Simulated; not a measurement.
Loss of HBr: C2H4Br2 → C2H3Br + HBr

Species: C2H4Br2 (1,1-dibromoethane) `CC(Br)Br`, singlet; C2H3Br (vinyl bromide) `C=CBr`, singlet; HBr (hydrogen bromide), singlet. 

Shapes, held fixed at every level: PBE0-D4/def2-TZVP. Programs: an electronic-structure code. The zero-point and thermal change to 298 K, harmonic and unscaled (PBE0-D4/def2-TZVP), is -16.6 kJ/mol.

**What was measured.** Tabulated heats of formation (Active Thermochemical Tables): C2H4Br2 -36.3; C2H3Br +73.7; HBr -35.9 kJ/mol, which give ΔH(298 K) = +74.1 kJ/mol.

| level | kind | ΔH (kJ/mol) | computed − measured | core time (all species) |
| --- | --- | --- | --- | --- |
| r2SCAN-D4/def2-TZVPP | meta-GGA | +76.0 | +1.9 | 30 s |
| B3LYP-D4/def2-TZVPP | global hybrid | +64.5 | -9.6 | 25 s |
| PBE0-D4/def2-TZVPP | global hybrid | +83.4 | +9.2 | 18 s |
| B2PLYP/def2-TZVPP | double hybrid | +62.0 | -12.2 | 31 s |
| CCSD(T)/def2-SVP | coupled cluster or CI | +59.7 | -14.4 | 39 s |
| CCSD/def2-TZVPP | coupled cluster or CI | +65.9 | -8.2 | – |
| CCSD(T)/def2-TZVPP | coupled cluster or CI | +68.6 | -5.6 | 10 min |

Nearest: r2SCAN-D4/def2-TZVPP (+1.9); farthest: CCSD(T)/def2-SVP (-14.4). 5 of 7 levels lie within 10 kJ/mol. Relativity is left out for Br unless named. Correlated rows may include outer-core shells of Br, which these sets cover unevenly. Core time is wall time times threads, on shared x86 and Arm servers, and rough.

Timing: 21 timed runs behind this (inputs of 2 to 8 atoms) needed 0.45 s to 2.3 min of wall time each (median 1.9 s), on 2 to 4 threads of AMD EPYC 7R13 or Arm Neoverse V2. Of these: PBE0-D4/def2-TZVPP single point (3 runs), 0.5 to 3.1 s each; PBE0-D4/def2-TZVP vibrational analysis (3 runs), 3.5 s to 1.9 min each. This isn't a like-for-like benchmark. The hosts were shared with other jobs. The program was a development build.
